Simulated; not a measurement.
Problem. All-electron atom: the curium ion Cm2+ in [Rn] 5f8 (the NIST ground configuration). Calculated with a radial shooting solver on a logarithmic mesh with Libxc functionals: scalar-relativistic Kohn-Sham, PBE, spin-polarised, spherical densities, finite nucleus; open shells are filled with parallel spins first (spin-orbit coupling, left out, can overturn this in heavy ions); Fermi nuclear charge, rms radius 5.8153 fm. Some entries of the table are withheld. Estimate them.

orbital,occ.,eigenvalue (eV),<r> (bohr)
1s down,1,-128711.2,0.01280
1s up,1,-128711.2,0.01280
2s up,1,-24478.22,0.05371
2s down,1,-24478.20,0.05371
2p up,3,-20034.45,0.05065
2p down,3,-20034.43,0.05065
3s up,1,-6274.582,0.1387
3s down,1,-6273.912,0.1387
3p up,3,-5052.963,0.1439
3p down,3,-5052.257,0.1439
3d up,5,-4058.668,0.1312
3d down,5,-4058.116,0.1312
4s up,1,-1647.372,0.2989
4s down,1,-1646.945,0.2989
4p up,3,-1248.787,0.3237
4p down,3,-1248.436,0.3237
4d up,5,-870.6652,0.3351
4d down,5,-870.2748,0.3351
4f up,7,-478.8002,0.3275
4f down,7,-478.1652,0.3274
5s up,1,-382.6817,0.6143
5s down,1,-380.5749,0.6129
5p up,3,-257.1893,0.6938
5p down,3,-254.4292,0.6919
5d up,5,-131.2473,0.8077
5d down,5,-127.9002,0.8053
6s up,1,-67.6105,1.353
6s down,1,-64.3706,1.365
6p up,3,(1),1.689
6p down,3,(2),1.720
5f up,7,-18.0987,1.254
5f down,1,-14.8086,1.307

Solution. 
(1) 6p up eigenvalue (eV): -38.0932
(2) 6p down eigenvalue (eV): -35.6996

The run behind this took 0.23 s (wall time) on one thread (processor not recorded).
